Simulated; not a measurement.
C3H10Si2 (`CC1[SiH2]C[SiH2]1`). The species carries charge 0 and has multiplicity 1.

```xyz
15

C     1.778   -1.063   -0.250
C     0.769    0.073   -0.234
Si   -0.910   -0.048   -1.110
C    -1.737    0.956    0.263
Si   -0.226    0.526    1.318
H     2.170   -1.246   -1.255
H     2.635   -0.856    0.398
H     1.327   -1.996    0.097
H     1.228    1.008   -0.584
H    -0.993    0.501   -2.494
H    -1.403   -1.454   -1.129
H    -2.720    0.647    0.613
H    -1.765    2.022    0.020
H    -0.477   -0.676    2.162
H     0.325    1.606    2.184
```

(1) What are the harmonic wavenumbers in cm⁻¹ at PBE0-D4/def2-TZVP (finite differences of forces, unscaled)? (An estimate is asked.)

(2) Is this a minimum?

(3) Give the ideal-gas thermochemistry at 298.15 K and 1 bar (rigid rotor, harmonic oscillator; point group Cs, symmetry number 1).

## Answers

(1) Computed: 88, 193, 213, 244, 379, 435, 497, 551, 573, 624, 662, 703, 724, 752, 774, 888, 930, 939, 960, 962, 971, 974, 1098, 1115, 1284, 1388, 1408, 1488, 1498, 2191, 2199, 2204, 2209, 3026, 3035, 3088, 3096, 3110, 3165.

(2) Yes, all 39 modes are real.

(3) Zero-point energy 302.9 kJ/mol; H(298) − E = 325.0 kJ/mol; entropy 347.4 J/(mol·K), of which translation 166.6, rotation 113.3, vibration 67.5; G(298) − E = 221.4 kJ/mol. Modes under 100 cm⁻¹ are hindered rotations or soft bends, so the harmonic entropy is rough.

Wall times of runs on this molecule (15 atoms): PBE0-D4/def2-TZVP relaxation, 14 s; PBE0-D4/def2-TZVP vibrational analysis, 2.6 min. They ran on 4 threads of Intel Xeon 6975P-C. The hosts were shared with other jobs. The program was a development build.
